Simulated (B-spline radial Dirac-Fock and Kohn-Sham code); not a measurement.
# Photoemission from Bk at 7640 eV, detector at θ = 54.7°, φ = 180°

System: the Bk atom in the configuration [Rn] 5f9 7s2. Level of theory: Dirac-Hartree-Slater photoionisation with a Latter tail; cross sections with all multipoles, angular parameters from the dipole term and its interference with E2; an atomic code on a B-spline grid. Thresholds are tabulated edges, those marked * orbital energies of the model. For linearly polarised light dσ/dΩ = σ/(4π) [1 + β P₂(cos θ) + (δ + γ cos²θ) sin θ cos φ], with θ from the polarisation vector and φ the angle between the beam and the projection of the electron momentum on the plane normal to the polarisation. The dipole factor is 1 + βP₂ and the non-dipole term is the rest of the bracket. Open shells are filled statistically over j.

```
subshell  threshold (eV)  σ (kb)     β      γ       δ  dipole factor  non-dipole term  dσ/dΩ (kb/sr)
      3s          6545.0    8.00  1.66   1.54   0.000          1.001           -0.421          0.370
   3p1/2          6138.0    12.1  1.32   0.54   0.050          1.001           -0.187          0.784
   3p3/2          4976.0    28.9  1.45  -0.02   0.017          1.001           -0.009           2.28
   3d3/2          4353.0    32.2  1.20   0.07   0.097          1.001           -0.098           2.31
   3d5/2          4127.0    41.7  1.23   0.25   0.088          1.001           -0.140           2.86
      4s          1748.0    2.85  1.74   0.31  -0.008          1.002           -0.077          0.210
   4p1/2          1558.0    3.78  1.68   0.01  -0.014          1.001           +0.008          0.304
   4p3/2          1249.0    7.79  1.71  -0.03   0.017          1.002           -0.006          0.617
   4d3/2           955.0    6.53  1.42   0.56   0.088          1.001           -0.225          0.404
   4d5/2           898.0    8.45  1.32   0.68   0.085          1.001           -0.256          0.501
   4f5/2           511.0    1.90  0.96   1.27   0.275          1.001           -0.570         0.0651
   4f7/2           495.0    2.29  0.92   1.29   0.282          1.001           -0.583         0.0762
      5s           399.0   0.811  1.76   0.16  -0.008          1.002           -0.036         0.0623
   5p1/2           326.0   0.997  1.71   0.02  -0.014          1.002           +0.007         0.0800
   5p3/2           237.0    1.95  1.75   0.02   0.018          1.002           -0.019          0.152
   5d3/2           130.0    1.34  1.45   0.65   0.083          1.001           -0.244         0.0806
   5d5/2           117.0    1.71  1.33   0.76   0.082          1.001           -0.273         0.0989
   5f5/2           9.29*   0.141  0.95   1.28   0.267          1.001           -0.568        0.00484
   5f7/2           7.65*   0.164  0.91   1.31   0.275          1.001           -0.580        0.00548
      6s          58.40*   0.166  1.76   0.13  -0.008          1.002           -0.028         0.0129
   6p1/2          37.02*   0.171  1.72   0.02  -0.014          1.002           +0.005         0.0137
   6p3/2          24.13*   0.289  1.76   0.03   0.018          1.002           -0.022         0.0225
      7s           5.42*  0.0132  1.76   0.12  -0.008          1.002           -0.027        0.00102
```

Values without a named source are computed, but for edge energies of neutral atoms, which are taken from tables.
